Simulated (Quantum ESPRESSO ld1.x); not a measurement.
The astatine ion At2+, 83 electrons, occupied as [Hg] 6p3. Calculated with ld1.x of Quantum ESPRESSO 7.5: Dirac Kohn-Sham, PBEsol, spin-unpolarised, spherical densities, point nucleus; open shells are shared between the two j in proportion to 2j + 1; speed of light set to 274.072 atomic units (2 times the physical value, a model run).

Unscreened Slater integrals over Kohn-Sham orbitals (cm^-1). Large and small components are both included.

| integral | value |
|---|---|
| F0(6p3/2,6p3/2) | 81930 |
| F2(6p3/2,6p3/2) | 45026 |
| F0(6p3/2,6p1/2) | 82825 |
| G2(6p3/2,6p1/2) | 45430 |
| F0(6p3/2,6s1/2) | 87973 |
| G1(6p3/2,6s1/2) | 58532 |
| F0(6p3/2,5d5/2) | 100620 |
| F2(6p3/2,5d5/2) | 31331 |
| G1(6p3/2,5d5/2) | 9702.1 |
| G3(6p3/2,5d5/2) | 9022.5 |
| F0(6p1/2,6p1/2) | 83762 |
| F0(6p1/2,6s1/2) | 89168 |
| G1(6p1/2,6s1/2) | 60482 |
| F0(6p1/2,5d5/2) | 102600 |
| G3(6p1/2,5d5/2) | 9765.3 |
| F0(6s1/2,6s1/2) | 96196 |
| F0(6s1/2,5d5/2) | 115320 |
| G2(6s1/2,5d5/2) | 16605 |
| F0(5d5/2,5d5/2) | 178190 |
| F2(5d5/2,5d5/2) | 94130 |
| F4(5d5/2,5d5/2) | 63489 |

The run behind this needed 0.85 s (wall time) on one thread (processor not recorded).
